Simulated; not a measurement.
Consider the formal exchange of groups at a B–N bond: `BN([SiH3])[SiH2]C` + `C#CC` → `BC#C` + `C[SiH2]N(C)[SiH3]`.

Program: an electronic-structure code. Geometries: PBE0-D4/def2-TZVP. ΔE: electronic, gas phase. CCSD(T)/CBS is the MP2 limit (def2-TZVPP, def2-QZVPP) plus CCSD(T) − MP2 in def2-TZVPP, frozen cores. This one scheme is used for every species. Functionals use def2-TZVPP. HSE06 is defined as in plane-wave codes. One conformer a species, not always the lowest.

```
             level  ΔE (kJ/mol)  difference from CCSD(T)/CBS
       LDA (SPW92)        145.8                          6.3
         r2SCAN-D4        137.0                         -2.5
          HSE06-D4        139.1                         -0.4
          BHLYP-D4        138.0                         -1.5
      CAM-B3LYP-D4        139.5                          0.0
           ωB97X-V        138.1                         -1.4
            B2PLYP        137.8                         -1.7
          PBE-QIDH        142.5                          3.0
              BLYP        131.9                         -7.6
              PBE0        139.7                          0.2
             BHLYP        138.0                         -1.5
       HF/def2-SVP        138.0                         -1.5
     HF/def2-TZVPP        135.3                         -4.2
    MP2/def2-TZVPP        142.9                          3.4
SCS-MP2/def2-TZVPP        139.4                         -0.1
    MP2/def2-QZVPP        143.1                          3.6
       CCSD(T)/CBS        139.5                            0
```

Largest T1 diagnostic among the species: 0.014.

From PBE to PBE0 (25 % exact exchange), in def2-TZVPP and without D4, ΔE moves by +3.2 kJ/mol. At CCSD(T), def2-SVP lies +5.9 kJ/mol from the extrapolated value and def2-TZVPP −0.3 kJ/mol.

CCSD(T)/CBS has its own doubt, a few kJ/mol and more with outer-core shells, so smaller differences from it don't rank the levels.

Wall times of runs on species here (6 to 16 atoms): CCSD(T)/def2-SVP single point (4 runs), 0.45 to 13 s each on 2 to 4 threads, plus one NVIDIA H100 GPU for one of the runs; PBE0-D4/def2-TZVP vibrational analysis (3 runs), 21 to 90 s each on 2 to 4 threads, plus one NVIDIA H100 GPU for 2 of the runs. They ran on AMD EPYC 7R13 or Arm Neoverse V1 (where recorded). Some hosts and some GPUs were shared with other jobs. The program was a development build.
